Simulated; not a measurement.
`C[O][Hf]([NH2])([OH])[O][SiH3]` + `N=C=C(O)F` → `OC(F)=C=N[SiH3]` + `C[O][Hf]([NH2])([OH])[OH]`  (ligand exchange at the Si–O bond)

Isolated molecules relaxed with PBE0-D4/def2-TZVP; ΔE leaves out vibrations. CCSD(T)/CBS is the MP2 limit (def2-TZVPP, def2-QZVPP) plus CCSD(T) − MP2 in def2-TZVPP, frozen cores. Functionals use def2-TZVPP. B3LYP here is the variant with VWN-RPA as its local correlation; programs differ in this. def2 core potentials past Kr. For Hf outer-core shells are correlated without core-valence functions, which leaves a few kJ/mol of doubt a bond. One conformer a species, not always the lowest.

Q: Is it downhill or uphill in electronic energy at CCSD(T)/CBS, and by how much? (An estimate is asked.)

A: Computed: Uphill: ΔE = +0.73 eV.

Q: What do these levels give: ωB97M-V, PBE, B3LYP, CCSD(T)/def2-TZVPP, MP2/def2-QZVPP, MP2/CBS(def2)? (Best estimate.)

A: Computed: ωB97M-V 0.71, PBE 0.63, B3LYP 0.70, CCSD(T)/def2-TZVPP 0.77, MP2/def2-QZVPP 0.69, MP2/CBS(def2) 0.67 eV.

Largest T1 diagnostic among the species: 0.015.

In def2-TZVPP, CCSD(T) changes the Hartree–Fock value by −0.04 eV (the triples alone add −0.01 eV) and MP2 changes it by −0.10 eV. From PBE to PBE0 (25 % exact exchange), in def2-TZVPP and without D4, ΔE moves by +0.04 eV.

Wall times of runs on species here: PBE0-D4/def2-TZVP vibrational analysis (3 runs), 87 s to 2.5 min each. They ran on 2 threads of AMD EPYC 7R13 or Arm Neoverse V1 (where recorded), plus one NVIDIA H100 GPU for 2 of the runs. Some shared hosts and GPUs; development build.
